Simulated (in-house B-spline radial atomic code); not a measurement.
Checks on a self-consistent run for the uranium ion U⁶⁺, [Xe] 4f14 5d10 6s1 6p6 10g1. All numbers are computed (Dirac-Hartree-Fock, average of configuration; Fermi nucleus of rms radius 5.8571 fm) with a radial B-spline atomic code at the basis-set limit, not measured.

| orbital | q | ε (Eh) | <1/r> | <r²> | small-component weight |
| --- | --- | --- | --- | --- | --- |
| 1s1/2 | 2 | -4282.46005 | 122.408 | 0.000262034 | 0.12726 |
| 2s1/2 | 2 | -809.53422 | 30.9581 | 0.00385793 | 0.030012 |
| 2p1/2 | 2 | -779.76825 | 30.8793 | 0.00266447 | 0.030128 |
| 2p3/2 | 4 | -638.97221 | 22.7755 | 0.0038265 | 0.025491 |
| 3s1/2 | 2 | -210.03564 | 11.2778 | 0.0249116 | 0.01032 |
| 3p1/2 | 2 | -196.53228 | 11.1748 | 0.0224245 | 0.010265 |
| 3p3/2 | 4 | -163.75664 | 9.04198 | 0.0285121 | 0.0089203 |
| 3d3/2 | 4 | -142.44707 | 8.92444 | 0.0214616 | 0.0087744 |
| 3d5/2 | 6 | -135.84898 | 8.49275 | 0.0230832 | 0.0084338 |
| 4s1/2 | 2 | -57.73325 | 4.82098 | 0.115522 | 0.0037198 |
| 4p1/2 | 2 | -51.60917 | 4.71104 | 0.115371 | 0.0036217 |
| 4p3/2 | 4 | -42.95134 | 4.00242 | 0.141811 | 0.0031413 |
| 4d3/2 | 4 | -33.14136 | 3.81538 | 0.141469 | 0.0029198 |
| 4d5/2 | 6 | -31.53744 | 3.66484 | 0.149988 | 0.0027946 |
| 5s1/2 | 2 | -15.94242 | 2.11661 | 0.501123 | 0.0011616 |
| 5p1/2 | 2 | -13.46814 | 2.01483 | 0.541414 | 0.0010811 |
| 5p3/2 | 4 | -11.40349 | 1.76409 | 0.658096 | 0.00092582 |
| 4f5/2 | 6 | -18.60732 | 3.38485 | 0.144216 | 0.0024312 |
| 4f7/2 | 8 | -18.19491 | 3.32845 | 0.148433 | 0.0023797 |
| 5d3/2 | 4 | -7.59135 | 1.55231 | 0.821898 | 0.00074484 |
| 5d5/2 | 6 | -7.27045 | 1.49796 | 0.870399 | 0.00070724 |
| 6s1/2 | 1 | -5.11852 | 0.959117 | 2.15418 | 0.00033249 |
| 6p1/2 | 2 | -4.14242 | 0.881501 | 2.50572 | 0.00028833 |
| 6p3/2 | 4 | -3.67723 | 0.783884 | 3.02108 | 0.00024123 |
| 10g7/2 | 0.44444 | -0.25601 | 0.0799919 | 406.706 | 8.9192e-06 |
| 10g9/2 | 0.55556 | -0.25609 | 0.0799531 | 406.486 | 8.9108e-06 |

Electron-electron repulsion V_ee = 9712.9709 hartree.

What total energy follows from the eigenvalues?

The eigenvalues count the repulsion twice, so E = Σqε - V_ee = -18328.733 - 9712.971 = -28041.704 hartree; the run printed -28041.704.

Does the Dirac virial theorem hold?

For a point nucleus E = -2c²Σq·w, with w the small-component weight. Here Σq·w = 0.74593 and c = 137.0360, so the ratio E/(-2c²Σq·w) is 1.000933; the finite nucleus accounts for the departure from 1.

What diamagnetic shielding (Lamb formula) and susceptibility (Langevin formula) do the radii give?

σ = (α²/3)Σq<1/r> = 783.036/(3·137.036²) = 13899 ppm, and χ = -0.79199×10⁻⁶·Σq<r²> = -351.7×10⁻⁶ cm³/mol with Σq<r²> = 444.07 bohr². Both are non-relativistic formulas without the paramagnetism of open shells; for so heavy an element the full relativistic shielding is larger by tens of per cent and can be twice as large.

Run time: the run behind this took 2 s on one thread (processor not recorded).
